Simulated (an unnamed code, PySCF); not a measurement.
System: C3H5FO2, net charge 0, singlet state. 
Structure (B3LYP-D3(BJ)/def2-TZVP (unnamed code) minimum search):
SMILES: C[C@H](F)C(=O)O
```xyz
11

C     -1.3902    -0.6484     1.0057
C     -0.6170     0.4273     0.2648
F     -1.2563     0.7190    -0.9326
C      0.8218    -0.0055     0.0310
O      1.6172    -0.0944     0.9295
O      1.0969    -0.3001    -1.2475
H     -1.4427    -1.5569     0.4048
H     -0.8979    -0.8733     1.9511
H     -2.4021    -0.2972     1.2039
H     -0.5772     1.3496     0.8488
H      2.0267    -0.5779    -1.2792
```
Charge 0, spin multiplicity 1.

Total electronic energies in hartree. Valence correlation only, unless marked. No spin-orbit coupling. No relativistic terms. Basis-set limits of correlation are two-point, X^-3; Hartree-Fock from the larger set. The bracket is a focal-point correction in the basis named.

```tsv
level	program	energy (Eh)
HF/6-31G	unnamed code	-365.53460
HF/aug-cc-pVDZ	unnamed code	-365.74961
HF/def2-TZVPD	PySCF	-365.85103
RI-HF/aug-cc-pVTZ	unnamed code	-365.84049
SVWN5/def2-TZVPD	unnamed code	-365.02245
r2SCAN/def2-TZVPD	unnamed code	-367.60913
PBE0-D4/def2-TZVP	unnamed code + dftd4	-367.40025
PBE0-D4/def2-TZVPD	unnamed code + dftd4	-367.40271
PBE0/def2-TZVP	unnamed code	-367.39438
PBE0/def2-QZVPP	unnamed code	-367.41656
CAM-B3LYP-D3(BJ)/def2-TZVPD	unnamed code + dftd3	-367.66508
B2GP-PLYP-D3(BJ)/def2-TZVPD	unnamed code + dftd3	-367.47347
B2PLYP/def2-TZVPD	unnamed code	-367.53608
RPA@PBE/cc-pVQZ	unnamed code	-367.83862
RI-MP2/aug-cc-pVQZ	unnamed code	-367.18217
RI-MP2/cc-pVTZ	unnamed code	-367.04860
SCS-MP2/cc-pVDZ	unnamed code	-366.65227
SCS-MP2/cc-pVTZ	unnamed code	-367.02613
CCSD/aug-cc-pVDZ	unnamed code	-366.79853
CCSD(T)/STO-3G	unnamed code	-361.16172
CCSD(T)/aug-cc-pVDZ	unnamed code	-366.83418
RI-MP2/CBS(cc-pVTZ,cc-pVQZ)+[CCSD(T)-MP2]/cc-pVDZ	unnamed code	-367.3009
RI-MP2/CBS(cc-pVTZ,cc-pVQZ)+[CCSD(T)-MP2]/cc-pVTZ	unnamed code	-367.3064
```

Totals of different functionals don't rank their quality; only differences between species are comparable.
